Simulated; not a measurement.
Results of a calculation; reference values are marked as such.
All-electron atom: Es96+ in [He] 2s1.

Level of theory: Dirac Kohn-Sham, PBE, spin-unpolarised, spherical densities, finite nucleus; Fermi nuclear charge, rms radius 5.85 fm (estimated from 0.836 A^(1/3) + 0.57 fm) (a radial shooting solver on a logarithmic mesh with Libxc functionals).

Energy parts (eV):
| part | energy |
|---|---|
| total | -351954.32 |
| kinetic | 505691.90 |
| electron-nucleus | -861206.04 |
| Hartree | 6109.91 |
| exchange-correlation | -2550.09 |

Orbitals (lengths in bohr, moments of r in powers of bohr):
orbital  occ.  eigenvalue (eV)      <r^2>  small-component weight
1s1/2       2        -153595.5  0.0002095                1.52e-01
2s1/2       1        -39329.12   0.002845                3.89e-02

The highest occupied level is 2s1/2 at -39329 eV. Summed over all electrons, <r^2> = 0.003264 bohr^2, which gives a Langevin (diamagnetic) susceptibility term of -0.00259 x 10^-6 cm^3/mol. The electron density at the nucleus is 9.679e+06 e/bohr^3. The density falls to 0.001 e/bohr^3 at r = 0.20 bohr. For comparison, the ionisation energy in NIST's Atomic Spectra Database is 39451 eV (theoretical). In exact Kohn-Sham theory the highest level is minus the ionisation energy, but local and semilocal functionals leave it too shallow, through self-interaction and a potential that decays too fast; potentials with the right tail come closer.

Beside tabulated values, note that spin-unpolarised runs miss the spin-polarisation part of the exchange energy of open shells.

Time and hardware: the calculation behind this took 0.02 s on one thread (processor not recorded).
